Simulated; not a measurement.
Species: neutral bohrium. Configuration: [Rn] 5f14 6d(up 3, down 2) 7s2 (spins set by hand, not the high-spin state).

Calculated with a radial shooting solver on a logarithmic mesh with Libxc functionals: scalar-relativistic Kohn-Sham, r2SCAN, spin-polarised, spherical densities, finite nucleus; meta-GGA in the generalised Kohn-Sham scheme; Fermi nuclear charge, rms radius 5.97 fm (estimated from 0.836 A^(1/3) + 0.57 fm).

Energy parts (eV):
total: -1128864.68
kinetic: 1439902.77
electron-nucleus: -2960059.44
Hartree: 408297.86
exchange-correlation: -17005.88

Orbitals (lengths in bohr, moments of r in powers of bohr; <r^-3> diverges for s and p1/2):
| orbital | occ. | eigenvalue (eV) | <r^2> | <r^-3> | <1/r> | <r^4> |
|---|---|---|---|---|---|---|
| 1s down | 1 | -170037.1 | 0.0001649 | - | 166.9 | 8.311e-08 |
| 1s up | 1 | -170037.1 | 0.0001649 | - | 166.9 | 8.311e-08 |
| 2s up | 1 | -33894.15 | 0.002411 | - | 39.44 | 0.00001044 |
| 2s down | 1 | -33894.11 | 0.002411 | - | 39.44 | 0.00001044 |
| 2p up | 3 | -26265.23 | 0.002397 | 93310 | 29.47 | 0.00001161 |
| 2p down | 3 | -26265.20 | 0.002397 | 93310 | 29.47 | 0.00001161 |
| 3s up | 1 | -8979.192 | 0.01558 | - | 14.23 | 0.0003685 |
| 3s down | 1 | -8979.189 | 0.01558 | - | 14.23 | 0.0003685 |
| 3p up | 3 | -6923.643 | 0.01807 | 24110 | 11.51 | 0.0005120 |
| 3p down | 3 | -6923.639 | 0.01807 | 24110 | 11.51 | 0.0005120 |
| 3d up | 5 | -5546.914 | 0.01534 | 2256 | 10.43 | 0.0004085 |
| 3d down | 5 | -5546.895 | 0.01534 | 2256 | 10.43 | 0.0004085 |
| 4s up | 1 | -2501.124 | 0.06988 | - | 6.227 | 0.006953 |
| 4s down | 1 | -2501.103 | 0.06988 | - | 6.227 | 0.006953 |
| 4p up | 3 | -1833.142 | 0.08609 | 6859 | 5.200 | 0.01072 |
| 4p down | 3 | -1833.128 | 0.08609 | 6859 | 5.200 | 0.01072 |
| 4d up | 5 | -1306.144 | 0.09296 | 601.7 | 4.666 | 0.01310 |
| 4d down | 5 | -1306.124 | 0.09296 | 601.7 | 4.666 | 0.01310 |
| 4f up | 7 | -798.9239 | 0.08551 | 140.3 | 4.312 | 0.01242 |
| 4f down | 7 | -798.9029 | 0.08551 | 140.3 | 4.312 | 0.01242 |
| 5s up | 1 | -614.2770 | 0.2775 | - | 2.908 | 0.1069 |
| 5s down | 1 | -614.2097 | 0.2775 | - | 2.908 | 0.1069 |
| 5p up | 3 | -396.9837 | 0.3650 | 1853 | 2.425 | 0.1881 |
| 5p down | 3 | -396.9313 | 0.3651 | 1853 | 2.424 | 0.1881 |
| 5d up | 5 | -209.4987 | 0.4779 | 141.3 | 2.060 | 0.3385 |
| 5d down | 5 | -209.4587 | 0.4779 | 141.3 | 2.060 | 0.3383 |
| 6s up | 1 | -99.2866 | 1.248 | - | 1.277 | 2.222 |
| 6s down | 1 | -99.0598 | 1.242 | - | 1.280 | 2.197 |
| 6p up | 3 | -45.1721 | 2.009 | 318.1 | 0.9755 | 6.041 |
| 6p down | 3 | -44.6088 | 1.992 | 322.0 | 0.9802 | 5.940 |
| 5f up | 7 | -36.9717 | 0.8149 | 21.56 | 1.576 | 1.215 |
| 5f down | 7 | -36.8639 | 0.8109 | 21.61 | 1.578 | 1.198 |
| 7s up | 1 | -7.7660 | 9.201 | - | 0.4443 | 132.4 |
| 7s down | 1 | -7.2134 | 9.620 | - | 0.4336 | 146.1 |
| 6d up | 3 | -4.8223 | 5.667 | 10.72 | 0.5972 | 62.97 |
| 6d down | 2 | -4.0975 | 5.938 | 10.53 | 0.5904 | 71.91 |

The highest occupied level is 6d down at -4.098 eV. The electron density at the nucleus is 2.566e+07 e/bohr^3 (large components only). Summed over all electrons, <r^2> = 84.19 bohr^2, which gives a Langevin (diamagnetic) susceptibility term of -66.7 x 10^-6 cm^3/mol. The spin density at the nucleus is 22.73 e/bohr^3 (1s 0.27, 2s -2.51, 3s 1.32, 4s 2.70, 5s 0.17, 6s -41.62, 7s 62.40).

Run time: the run behind this took 0.24 s (wall time) on one thread (processor not recorded).
